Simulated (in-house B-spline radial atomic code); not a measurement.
**Rn¹⁰⁺: [Kr] 4d10 4f14 5s2 (5p1/2)1 (5p3/2)4 5d9 (with a hole in an inner shell)**

All numbers are computed (Dirac-Hartree-Fock, average of the jj configuration; Fermi nucleus of rms radius 5.6915 fm) with a B-spline radial code for spherical atoms, not measured.

Effective charges: Z_r = [3n² - l(l+1)]/(2<r>) from the radius, Z_e = n√(-2ε) from the energy, and Slater's rules. Values are occupation-weighted means over j. An effective charge above Z reflects the relativistic contraction of the inner shells.

```json
{"shell": "1s", "electrons": "2", "ε (eV)": "-99242", "<r> (bohr)": "0.01504", "Z_r": "99.71", "Z_e": "85.41", "Slater": "85.70"}
{"shell": "2s", "electrons": "2", "ε (eV)": "-18359", "<r> (bohr)": "0.0625", "Z_r": "96.01", "Z_e": "73.47", "Slater": "81.85"}
{"shell": "2p", "electrons": "6", "ε (eV)": "-15803", "<r> (bohr)": "0.05735", "Z_r": "87.18", "Z_e": "68.16", "Slater": "81.85"}
{"shell": "3s", "electrons": "2", "ε (eV)": "-4698", "<r> (bohr)": "0.1623", "Z_r": "83.18", "Z_e": "55.75", "Slater": "74.75"}
{"shell": "3p", "electrons": "6", "ε (eV)": "-3953", "<r> (bohr)": "0.1645", "Z_r": "75.97", "Z_e": "51.14", "Slater": "74.75"}
{"shell": "3d", "electrons": "10", "ε (eV)": "-3143.2", "<r> (bohr)": "0.1507", "Z_r": "69.69", "Z_e": "45.60", "Slater": "64.85"}
{"shell": "4s", "electrons": "2", "ε (eV)": "-1280.8", "<r> (bohr)": "0.3561", "Z_r": "67.40", "Z_e": "38.81", "Slater": "58.25"}
{"shell": "4p", "electrons": "6", "ε (eV)": "-1029.5", "<r> (bohr)": "0.3786", "Z_r": "60.75", "Z_e": "34.79", "Slater": "58.25"}
{"shell": "4d", "electrons": "10", "ε (eV)": "-724.76", "<r> (bohr)": "0.3972", "Z_r": "52.87", "Z_e": "29.19", "Slater": "46.85"}
{"shell": "4f", "electrons": "14", "ε (eV)": "-402.5", "<r> (bohr)": "0.4043", "Z_r": "44.52", "Z_e": "21.76", "Slater": "35.45"}
{"shell": "5s", "electrons": "2", "ε (eV)": "-376.03", "<r> (bohr)": "0.7669", "Z_r": "48.90", "Z_e": "26.29", "Slater": "28.70"}
{"shell": "5p", "electrons": "5", "ε (eV)": "-294.83", "<r> (bohr)": "0.8584", "Z_r": "42.52", "Z_e": "23.28", "Slater": "28.70"}
{"shell": "5d", "electrons": "9", "ε (eV)": "-200.21", "<r> (bohr)": "0.9986", "Z_r": "34.55", "Z_e": "19.18", "Slater": "16.20"}
```

The least bound orbital is 5d5/2 at -198.9 eV, and it is also the most diffuse (<r> = 1.007 bohr).

For the 1s electron the small component carries 10.9 % of the norm, the zero-frequency Breit interaction raises the level by 403.9 eV, self-energy by 267.8 eV, and vacuum polarisation lowers it by 60.72 eV.

Run time: the run behind this took 1.1 s of wall time on one thread (processor not recorded).
